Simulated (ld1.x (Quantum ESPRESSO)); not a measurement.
# astatine, TM: configuration errors across variants

* Element: astatine
* Generator: ld1.x (Quantum ESPRESSO) 7.5
* Type: norm-conserving Troullier–Martins (Kleinman–Bylander form)
* Functional: PW91
* Relativity: scalar-relativistic
* Frozen core: [Xe] 4f14 5d10
* Valence charge: 7
* Reference configuration: 6s1 6p6
* Partial waves: 6s (bound): rc 1.85 bohr; 6p (bound): rc 2.15 bohr
* Local potential: all-electron potential smoothed inside 1.60 bohr (lloc = -2)
* Core correction: none

All-electron excitation energies from the reference (eV): (1) 6s2 6p4 -2.350; (2) 6s2 6p3 16.425; (3) 6s2 6p1 81.357; (4) 6s2 6p5.3 -14.582.

A true bound ghost makes a file unfit for plane-wave use even where its test errors are small: the radial tests pick states by their node count and pass the ghost by.

Errors AE − PS in meV (a dash: test not solved or not reliable):

| change | (1) | (2) | (3) | (4) | bound ghosts |
| --- | --- | --- | --- | --- | --- |
| base | +12 | +8.5 | +60 | +20 | d |
| wave 6p (bound): rc 2.15 bohr becomes 6p (bound): rc 1.52 bohr | +125 | +158 | +327 | +117 | d |
| wave 6p (bound): rc 2.15 bohr becomes 6p (bound): rc 1.78 bohr | +32 | +28 | +50 | +45 | d |
| wave 6p (bound): rc 2.15 bohr becomes 6p (bound): rc 2.24 bohr | +12 | +8.4 | +59 | +20 | d |
| wave 6p (bound): rc 2.15 bohr becomes 6p (bound): rc 2.90 bohr | +16 | -0.8 | -64 | – | d |

(1) Give the same row for: wave 6p (bound): rc 2.15 bohr becomes 6p (bound): rc 3.22 bohr.

Results:

(1) +19, -9.5, -181, +47; bound ghosts: d.

Time and hardware: 6 timed runs behind this needed 3.6 to 3.7 s of wall time each (median 3.6 s), on one thread (processor not recorded).
